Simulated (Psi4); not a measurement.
Here is a job for Psi4.
```
memory 2 GB

molecule {
1 1
  Cl    2.49847408   -0.10345395   -0.02546910
  B     0.96574237   -0.36792660   -0.02108770
  B    -0.64549359   -0.30433388   -0.00477006
  Cl   -0.54010773    1.47254949    0.05522401
  Cl   -2.05255717   -1.17137187   -0.02214968
}

set basis 3-21g

energy('pbe')
print_variables()
```

**Question.** Give the nuclear repulsion energy at the level PBE/3-21G (Psi4).

**Answer.** 264.7486 Eh

**Question.** Give the number of basis functions at the level PBE/3-21G.

**Answer.** 57

**Question.** What is the computed total energy (PBE/3-21G)?

**Answer.** -1422.4366 Eh
